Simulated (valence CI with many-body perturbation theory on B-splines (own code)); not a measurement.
Bh¹⁰⁰⁺: key properties

Method: valence CI with perturbative core correlation (CI+MBPT): five valence electrons over a frozen Dirac-Fock core [He], a basis of 9 s, 9 p, 8 d, 6 f, 3 g, 1 h functions for each j, with the one-electron correlation potential Σ1, the two-electron term Σ2, the three-electron term Σ3, Breit, model QED; selected CI, second order for the rest, scaled by the run's own slope (own B-spline code, finite nucleus).

No measured spectrum was set against this ion. As an estimate, large intervals hold to a few tenths of a per cent, small ones and those within an open d or f shell to about a per cent. Among the levels kept, up to 2300 cm⁻¹ of a level comes from second order outside the variational space, and about a tenth of that is noise between levels of different J, which matters for small intervals.

Levels are named by their leading jj configuration (3d3/2^4 stands for four electrons in 3d with j = 3/2), which in mixed levels can hold well under half, so a name can repeat and another be missing.

Rates and lifetimes use the calculated energies. Strong lines usually hold to 10 to 20 %, long lifetimes can be off by a factor of two.

(1) What is the ground level?

(2) How well does LS coupling describe the low levels?

(3) Where does the other parity begin?

(4) Among levels below 2060.2 Ry, which E1 lines absorb most strongly from the ground level?

(5) What are the static dipole polarisabilities of the lowest levels?

Results:

(1) (2s^2 2p1/2^2 2p3/2) J=3/2, composition 50 % 2s2.2p3 2P° + 28 % 2s2.2p3 2D° + 23 % 2s2.2p3 4S°, g = 1.259.

(2) Among the lowest 20 levels the leading LS term, summed over configurations, holds 64 % on average. For single configurations the figures are 64 % in LS and 100 % in jj coupling. Terms mix most in the J = 3/2 level at 1500.1 Ry, where the leading one holds 36 %.

(3) At (2s 2p1/2^2 2p3/2^2) J=5/2, 679.7 Ry.

(4) to (2s^2 2p1/2^2 3d5/2) J=5/2 at 0.05879 nm, f = 0.530; to (2s 2p1/2^2 2p3/2^2) J=3/2 at 0.1314 nm, f = 0.277; to (2s 2p1/2^2 2p3/2 3p1/2) J=5/2 at 0.04576 nm, f = 0.137.

(5) (2s^2 2p1/2^2 2p3/2) J=3/2 6.65e-06 (tensor 8.6e-07) bohr³, of which the core gives 3.01e-08.

Run time: the run behind this needed 26 s of wall time on one thread of Arm Neoverse V1. The host was shared with other jobs, which can slow a run.
